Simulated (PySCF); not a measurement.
H₆NSi₂, charge -1, singlet, geometry from GFN2-xTB (a state made from the parent by changing its charge).

PySCF was given this input:
```python
from pyscf import gto, scf

mol = gto.Mole()
mol.atom = '''
    Si    1.53872972   -0.17008738    0.14129565
    N    -0.00530870   -0.21121775   -0.48263401
    Si   -1.53718298    0.23162761   -0.00067579
    H     2.46243016   -0.79758725   -0.84774160
    H     2.15455510    1.17085418    0.42492923
    H     1.81545618   -0.90256635    1.42366662
    H    -2.13681352   -0.46496800    1.18802558
    H    -2.48402404   -0.06157075   -1.11544034
    H    -1.79609733    1.67279906    0.33632047
'''
mol.basis = '3-21g'
mol.charge = -1
mol.verbose = 4
mol.build()

mf = scf.RHF(mol)
mf.kernel()
mf.analyze()
```

Estimate the HOMO-LUMO gap that HF/3-21G (PySCF) returns for this input.

13.31 eV

Predict the total energy from HF/3-21G.

-632.4029 Eh

What number of basis functions does HF/3-21G give?

47

Give the nuclear repulsion energy at the level HF/3-21G.

147.2850 Eh

Give the HOMO energy at the level HF/3-21G.

-3.48 eV
